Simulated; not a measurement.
Reaction (redistribution): `[CH3][W]([CH3])(=[O])=[S]` + `C[O][Zn][NH2]` → `[CH3][W]([NH2])(=[O])=[S]` + `C[O][Zn][CH3]`

Gas-phase electronic energies from the program, PBE0-D4/def2-TZVP geometries. CCSD(T)/CBS adds triple-zeta CCSD(T) − MP2 to the extrapolated MP2 energy (def2 sets, frozen cores). DFT in def2-TZVPP. Elements past krypton have def2 core potentials. For W outer-core shells are correlated without core-valence functions, which leaves a few kJ/mol of doubt a bond. Scalar relativity is left out up to krypton. Each species was taken in one conformer, which may not be the lowest.

| level | ΔE (kcal/mol) |
| --- | --- |
| r2SCANh | -20.7 |
| BHLYP | -21.3 |
| MP2/def2-TZVPP | -20.0 |
| SCS-MP2/def2-QZVPP | -19.6 |

What does CCSD(T)/CBS give? (Estimate.)

The program gave: -20.2 kcal/mol. The listed levels differ from it by -0.5, -1.1, 0.2, 0.6 kcal/mol.

Largest T1 diagnostic among the species: 0.023, so the coupled-cluster value is less sure than usual.

Leaving LDA and LC-ωPBE aside and taking each functional with its dispersion term where it has one, the values, not all of them listed here, spread over 1.1 kcal/mol, from CAM-B3LYP-D4 to PBE-QIDH. LDA lies −0.8 kcal/mol from PBE without D4. At CCSD(T), def2-SVP lies −4.1 kcal/mol from the extrapolated value and def2-TZVPP −0.0 kcal/mol.

CCSD(T)/CBS has its own doubt, a few kJ/mol and more with outer-core shells, so smaller differences from it don't rank the levels.

Wall times of runs on species here (9 to 11 atoms): LC-wPBE/def2-TZVPP single point (4 runs), 0.8 to 7 s each on 2 to 4 threads; CCSD(T)/def2-TZVPP single point (2 runs), 4.9 to 8.9 min each on 4 threads. They ran on various AMD EPYC and Arm Neoverse processors. The hosts were shared, and the program was a development build.
